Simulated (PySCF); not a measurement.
Isomers of C6H14OSi. Method: PySCF 2.14.0, density-fitted response routines, TDDFT CAM-B3LYP/def2-SVPD, vertical, gas phase, core orbitals frozen in the response. Geometries: PBE0-D3(BJ)/def2-SVP; one conformer of each isolated species. Triplets are in the Tamm–Dancoff approximation.

A. `CO[C@@H]1CC[C@@H](C)[SiH2]1`
B. `CC(=O)[SiH2]C(C)(C)C`
C. `COC[C@H]1CC[SiH2]C1`

Lowest singlet levels (six at most, fewer where fewer were computed) with oscillator strengths:

1. 7.18 eV (f 0.031); 7.74 eV (f 0.014); 7.98 eV (f 0.054); 8.04 eV (f 0.010); 8.09 eV (f 0.032); 8.20 eV (f 0.023); T1 7.00 eV
2. 3.53 eV (f 0.001); 6.41 eV (f 0.003); 6.44 eV (f 0.008); 6.87 eV (f 0.009); 7.49 eV (f 0.174); 7.68 eV (f 0.027); T1 2.89 eV
3. 6.98 eV (f 0.006); 7.13 eV (f 0.002); 7.41 eV (f 0.011); 7.52 eV (f 0.009); 7.74 eV (f 0.012); 7.84 eV (f 0.044); T1 6.65 eV

Problem. Which spectrum belongs to which structure?

Solution. 1 = C, 2 = B, 3 = A.
- A: S1 at 6.98 eV, HOMO→LUMO+1 (68%), HOMO→LUMO (9%); Löwdin shares by element: HOMO oxygen 38%, carbon 22% or more, silicon 9% (atoms not listed hold the other 31%); LUMO carbon 26% or more, silicon 17% (atoms not listed hold the other 57%); HOMO -8.65 and LUMO 1.23 eV.
- B: S1 at 3.53 eV, HOMO→LUMO (95%); Löwdin shares by element: HOMO oxygen 47%, carbon 28% or more, silicon 12%; LUMO carbon 44% or more, oxygen 32%, silicon 11%; HOMO -8.20 and LUMO 0.04 eV.
- C: S1 at 7.18 eV, HOMO→LUMO (51%), HOMO→LUMO+2 (21%), HOMO→LUMO+1 (17%); Löwdin shares by element: HOMO oxygen 54%, carbon 19% or more, hydrogen 5% or more (atoms not listed hold the other 21%); LUMO carbon 23% or more, silicon 18% (atoms not listed hold the other 58%); HOMO -8.90 and LUMO 1.28 eV.

Without π bonds the low states are Rydberg-like; a valence basis with one diffuse set may place them up to an eV too high.

Time and hardware: 3 timed runs behind this (TDDFT CAM-B3LYP/def2-SVPD; inputs of 22 atoms) needed 7 to 20 min of wall time each, on one thread of Arm Neoverse N1 (where recorded). Some hosts were shared, so the times are rough.
